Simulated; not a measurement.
Results of a calculation; reference values are marked as such.
Kinetic energies: the exact non-interacting value of the Kohn-Sham orbitals and orbital-free approximations, in hartree. Species: K8+ [Ne] 3s1; Te+ [Kr] 4d10 5s2 5p3; Xe3+ [Kr] 4d10 5s2 5p3; U85+ [He] 2s2 2p3; K4+ [Ne] 3s2 3p3. Level of theory: non-relativistic Kohn-Sham, exchange-only LDA, spin-polarised, spherical densities, point nucleus (a radial shooting solver on a logarithmic mesh with Libxc functionals). Every spin shell is full or empty, so the densities are truly spherical. Functionals are evaluated on that one density, not self-consistently.

[
 {"functional": "exact", "K8+": "575.242", "Te+": "6603.40", "Xe3+": "7221.45", "U85+": "13347.5", "K4+": "591.673"},
 {"functional": "Thomas-Fermi", "K8+": "534.83", "Te+": "6257.6", "Xe3+": "6846.4", "U85+": "12296", "K4+": "549.94"},
 {"functional": "von Weizsacker", "K8+": "345.95", "Te+": "2706.9", "Xe3+": "2925.6", "U85+": "8903.0", "K4+": "344.41"},
 {"functional": "APBEK", "K8+": "577.75", "Te+": "6610.8", "Xe3+": "7228.4", "U85+": "13346", "K4+": "593.10"},
 {"functional": "Thakkar", "K8+": "575.74", "Te+": "6564.3", "Xe3+": "7176.8", "U85+": "13315", "K4+": "590.84"},
 {"functional": "LKT", "K8+": "751.05", "Te+": "7849.5", "Xe3+": "8564.9", "U85+": "18106", "K4+": "763.26"},
 {"functional": "PG1", "K8+": "718.20", "Te+": "7581.5", "Xe3+": "8275.2", "U85+": "17329", "K4+": "730.09"},
 {"functional": "DePristo-Kress", "K8+": "576.90", "Te+": "6596.3", "Xe3+": "7212.5", "U85+": "13285", "K4+": "591.93"},
 {"functional": "Ernzerhof", "K8+": "577.36", "Te+": "6576.2", "Xe3+": "7190.6", "U85+": "13450", "K4+": "591.65"}
]

Cost: 5 timed runs behind this needed 0.06 to 0.2 s of wall time each (median 0.1 s), on one thread (processor not recorded).
